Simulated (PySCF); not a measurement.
Identify the unknown among the candidates.

All candidates are C3H8OSi2.

* UV, first state: lowest singlet excitation: 5.87 eV (211 nm, f = 0.001) [TDDFT CAM-B3LYP/def2-SVPD]
* 13C NMR: chemical shifts (computed TMS as zero) by class: 112.7 (1 C), 85.1 (1 C), 5.9 (1 C) ppm [GIAO PBE0/pcSseg-1]
* Rotational structure: rotational constants A, B, C: 4.100, 0.966, 0.801 GHz [GFN2-xTB]
* 1H NMR: chemical shifts (computed TMS as zero) by class: 5.15 (3 H), 5.15 (2 H), 2.11 (3 H) ppm [GIAO PBE0/pcSseg-1]
* Triplet: lowest triplet excitation (Tamm–Dancoff): 5.03 eV [TDA CAM-B3LYP/def2-SVPD]
* NMR, other nuclei: isotropic shieldings of nuclei other than C and H, by class: 326 (1 O), 395 (1 Si), 405 (1 Si) ppm [GIAO PBE0/pcSseg-1]

The electronic properties come from PySCF, for the isolated species, density fitting. Levels stand in brackets. One conformer (not necessarily the lowest) at the GFN2-xTB geometry, without solvent, vibrations or thermal averaging. GFN2-xTB frequencies show an imaginary mode (25i cm⁻¹), so this geometry is no minimum at that level. NMR classes are plain means over equivalent atoms (diastereotopic ones count apart unless rotation or inversion swaps them), as if these changed places fast.

Problem. Which candidate is it?
A. `CC#C[SiH2]O[SiH3]`
B. `CO[SiH2]C#C[SiH3]`
C. `O=C[SiH]1C[SiH2]C1`
D. `[SiH3][C@@H]1C=CO[SiH2]1`

Solution. A. It is `CC#C[SiH2]O[SiH3]`. Numbering: `[CH3:1][C:2]#[C:3][SiH2:4][O:5][SiH3:6]`. Its formula, C3H8OSi2, gives 2 degrees of unsaturation: 0 rings and 2 π bonds in the structure found. 3 carbons fall into 3 classes; from least to most shielded: alkyne carbon [C2] (112.7 ppm), alkyne carbon [C3] (85.1 ppm), propargylic carbon [C1] (5.9 ppm). Hydrogen classes from least to most shielded: 3 H on an oxygen-bound silicon, Si6 (5.15 ppm), 2 H on an oxygen-bound silicon, Si4 (5.15 ppm), 3 H on a propargylic carbon, C1 (2.11 ppm). The other shieldings belong to: 326 ppm, siloxane oxygen [O5]; 395 ppm, oxygen-bound silicon [Si6]; 405 ppm, oxygen-bound silicon [Si4]. By its constants the optimised geometry is an asymmetric top.

The others, at the same levels:
- `CO[SiH2]C#C[SiH3]` fails: its computed 13C shifts are 119.5 (1 C), 112.1 (1 C), 53.2 (1 C) ppm, 1H shifts are 4.94 (2 H), 4.25 (3 H), 3.85 (3 H) ppm and rotational constant A is 5.362 GHz (against 4.100 GHz).
- `[SiH3][C@@H]1C=CO[SiH2]1` fails: its computed 13C shifts are 155.1 (1 C), 110.5 (1 C), 10.2 (1 C) ppm, 1H shifts are 6.56 (1 H), 5.49 (1 H), 5.35 (1 H), 5.22 (1 H), 3.97 (3 H), 1.48 (1 H) ppm and smallest rotational constant is 1.406 GHz (against 0.801 GHz).
- `O=C[SiH]1C[SiH2]C1` fails: it has 2 carbon classes against 3; its computed 13C shifts are 244.8 (1 C), -5.0 (2 C) ppm, 1H shifts are 12.50 (1 H), 5.15 (1 H), 5.09 (1 H), 4.81 (1 H), 0.77 (2 H), 0.68 (2 H) ppm and rotational constant A is 5.205 GHz (against 4.100 GHz).

Each candidate is one conformer, not necessarily the lowest. The conformers computed, where there is a choice (atom-mapped SMILES and torsion angles):
- `[CH3:1][C:2]#[C:3][SiH2:4][O:5][SiH3:6]`: C3–Si4–O5–Si6 -33°
- `[CH3:1][O:2][SiH2:3][C:4]#[C:5][SiH3:6]`: C1–O2–Si3–C4 -57°
- `[O:1]=[CH:2][SiH:3]1[CH2:4][SiH2:5][CH2:6]1`: O1–C2–Si3–C4 132°

Timing: 8 timed runs behind this (inputs of 14 atoms) took 15 to 57 s of wall time each (median 33 s), on one thread of Arm Neoverse N1 or Intel Xeon Platinum 8559C (where recorded). Of these: PBE0/pcSseg-1 NMR shielding (4 runs), 15 to 42 s each; TDDFT PBE0/def2-SVPD, 31 s; TDDFT CAM-B3LYP/def2-SVPD, 32 s; TDDFT B3LYP/def2-SVPD, 49 s. The times give a sense of scale, and aren't a controlled comparison. Some hosts were shared, so the times are rough.
